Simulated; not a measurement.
Consider the cleavage of the B–Ge bond: `[OH][GeH2][B](O)Cl` + `O=C/C=C\O` → `O[B-]1(Cl)OC=CC=[O+]1` + `[OH][GeH3]`.

Gas-phase electronic energies from the program, PBE0-D4/def2-TZVP geometries. CCSD(T)/CBS is the MP2 limit (def2-TZVPP, def2-QZVPP) plus CCSD(T) − MP2 in def2-TZVPP, frozen cores. DFT in def2-TZVPP. For Ge outer-core shells are correlated without core-valence functions, which leaves a few kJ/mol of doubt a bond. Scalar relativity is left out up to krypton. Each species was taken in one conformer, which may not be the lowest.

```csv
level,ΔE (kJ/mol),difference from CCSD(T)/CBS
PBE-D4,-107.8,16.9
B97M-V,-138.9,-14.2
PBE0-D4,-123.5,1.2
r2SCAN0-D4,-137.2,-12.5
CAM-B3LYP-D4,-133.1,-8.4
ωB97X-V,-130.9,-6.2
ωB97M-V,-132.8,-8.1
PBE,-102.6,22.1
BLYP,-99.7,25.0
r2SCAN,-126.8,-2.1
PBE0,-119.0,5.7
MP2/def2-TZVPP,-130.5,-5.8
CCSD/def2-TZVPP,-130.5,-5.8
CCSD(T)/def2-TZVPP,-128.2,-3.5
MP2/def2-QZVPP,-128.9,-4.2
MP2/CBS(def2),-127.1,-2.4
CCSD(T)/CBS,-124.7,0
```

Task: What do rigid-rotor, harmonic-oscillator terms from PBE0-D4/def2-TZVP frequencies (298.15 K, 1 bar) make of the CCSD(T)/CBS value? (Best estimate.)

Result: the program gave: ΔZPE = -4.5 kJ/mol, ΔH = -130.4 kJ/mol, ΔS = -26 J/(mol·K), ΔG = -122.5 kJ/mol. Modes under 50 cm⁻¹ make the entropy rough.

Largest T1 diagnostic among the species: 0.018.

The D4 term adds −8.2 kJ/mol with B3LYP and −4.5 kJ/mol with PBE0; it sums over pairs of atoms, weighted by their polarisabilities, and B3LYP, whose exchange is more repulsive, gets the larger term. From PBE to PBE0 (25 % exact exchange), in def2-TZVPP and without D4, ΔE moves by −16.4 kJ/mol. In def2-TZVPP, CCSD(T) changes the Hartree–Fock value by +19.9 kJ/mol (the triples alone add +2.3 kJ/mol) and MP2 changes it by +17.5 kJ/mol.

CCSD(T)/CBS has its own doubt, a few kJ/mol and more with outer-core shells, so smaller differences from it don't rank the levels.

B3LYP here is the variant with VWN-RPA as its local correlation; programs differ in this.

Wall times of runs on species here (6 to 12 atoms): PBE-D4/def2-TZVPP single point (4 runs), 0.4 to 2.4 s each; CAM-B3LYP-D4/def2-TZVPP single point (4 runs), 0.5 to 3.9 s each; wB97X-V/def2-TZVPP single point (4 runs), 1 to 8 s each; wB97M-V/def2-TZVPP single point (4 runs), 1.3 to 11 s each; PBE0-D4/def2-TZVP relaxation (4 runs), 2.2 to 75 s each; PBE0-D4/def2-TZVP vibrational analysis (4 runs), 11 s to 2.8 min each. They ran on 2 to 8 threads of various AMD EPYC and Intel Xeon processors (where recorded). Some hosts were shared, and the program was a development build.
